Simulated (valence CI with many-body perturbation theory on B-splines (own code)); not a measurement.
## Missing levels of No LIV

Method: configuration interaction combined with many-body perturbation theory (CI+MBPT): three valence electrons over a frozen Dirac-Fock core [Kr] 4d10, a basis of 7 s, 7 p, 7 d, 7 f, 4 g, 2 h functions for each j, with the one-electron correlation potential Σ1 (screened to all orders), the two-electron term Σ2, the three-electron term Σ3, Breit, model QED; selected single and double excitations, second order for the rest, scaled by the run's own slope (own B-spline code, finite nucleus).

No measured spectrum was set against this ion. As an estimate, large intervals hold to a few tenths of a per cent, small ones and those within an open d or f shell to about a per cent. The list stops below the first excitations out of the core.

```tsv
Level	E (cm⁻¹)
(4f5/2^3) J=9/2	0
(4f5/2^3) J=3/2	69702
(4f5/2^3) J=5/2	114960
(4f5/2^2 4f7/2) J=11/2 [a]	?
(4f5/2^2 4f7/2) J=9/2 [a]	233200
(4f5/2^2 4f7/2) J=13/2	258300
(4f5/2^2 4f7/2) J=5/2 [a]	260010
(4f5/2^2 4f7/2) J=3/2 [a]	?
(4f5/2^2 4f7/2) J=7/2 [a]	263490
(4f5/2^2 4f7/2) J=15/2	290750
(4f5/2^2 4f7/2) J=7/2 [b]	295540
(4f5/2^2 4f7/2) J=1/2	315830
(4f5/2^2 4f7/2) J=5/2 [b]	?
(4f5/2^2 4f7/2) J=3/2 [b]	?
(4f5/2^2 4f7/2) J=11/2 [b]	318830
(4f5/2^2 4f7/2) J=9/2 [b]	?
(4f5/2 4f7/2^2) J=13/2 [a]	?
(4f5/2^2 4f7/2) J=7/2 [c]	447350
(4f5/2 4f7/2^2) J=9/2 [a]	459160
(4f5/2 4f7/2^2) J=15/2	468010
```

Levels are named by their leading jj configuration (3d3/2^4 stands for four electrons in 3d with j = 3/2), which in mixed levels can hold well under half, so a name can repeat and another be missing. Letters in brackets count levels of one name in rising energy.

Problem. The levels stand in rising order. What does the calculation give for the missing energies?

Solution. (4f5/2^2 4f7/2) J=11/2 [a] 197200; (4f5/2^2 4f7/2) J=3/2 [a] 262640; (4f5/2^2 4f7/2) J=5/2 [b] 315870; (4f5/2^2 4f7/2) J=3/2 [b] 316870; (4f5/2^2 4f7/2) J=9/2 [b] 344410; (4f5/2 4f7/2^2) J=13/2 [a] 422970.

Time and hardware: the run behind this took 41 s of wall time on one thread of Intel Xeon at 2.3 GHz. The host was shared, so the time is rough.
